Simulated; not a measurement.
The first iterations of a band of C2H8N2Si (13 atoms, charge 0, multiplicity 1).

Level of theory: RKS PBE/def2-mTZVP.

| Property | Result |
| --- | --- |
| movable images | 7 |
| climbing image | yes |
| spring | 5.0 eV/Å² |
| optimiser | quadratic models (default) |
| start path | through a guess of the saddle point |
| force threshold | 0.05 eV/Å |
| iteration limit | 60 |
| end points | relaxed |

First end point:

```xyz
13
Properties=species:S:1:pos:R:3
N -1.980 0.060 0.478
C -0.772 -0.390 -0.146
N 0.017 0.601 -1.020
C 1.432 0.149 -0.765
Si 0.841 -0.672 0.857
H -1.820 0.843 1.118
H -2.683 0.345 -0.211
H -1.020 -1.250 -0.789
H -0.107 1.530 -0.598
H 2.150 0.978 -0.721
H 1.762 -0.544 -1.554
H 1.315 -2.007 1.381
H 0.886 0.323 1.986
```

Last end point:

```xyz
13
Properties=species:S:1:pos:R:3
N -1.893 -0.125 0.109
C -0.527 -0.485 -0.283
N 0.095 0.697 -0.959
C 1.537 0.247 -0.778
Si 0.972 -0.709 0.788
H -2.033 0.717 0.777
H -2.432 0.124 -0.736
H -2.361 -0.930 0.542
H 0.014 1.546 -0.341
H 2.228 1.095 -0.684
H 1.836 -0.381 -1.626
H 1.480 -2.065 1.218
H 1.106 0.236 1.987
```

| iteration | highest image above the first end (eV) | largest band force component (eV/Å) |
| --- | --- | --- |
| 1 | 3.939 | 3.720 |
| 2 | 3.587 | 2.047 |
| 3 | 3.504 | 0.626 |

Problem. Does the band converge within its limit, and where does its top end?

Solution. The run converged. It ended after 9 iterations with the highest image 3.481 eV above the first end. Neighbouring images differ by up to 1.4 eV, so the band resolves the path poorly. A vibrational analysis at the climbing image gives one clearly imaginary mode, 1493i cm⁻¹: a first-order saddle point. The orbitals stay closed-shell, which can raise the energy where a bond breaks towards radicals; this wasn't checked here.

Run time: 2.9 min on 2 threads of Arm Neoverse V2, with other jobs on the host, peak memory 0.16 GiB.
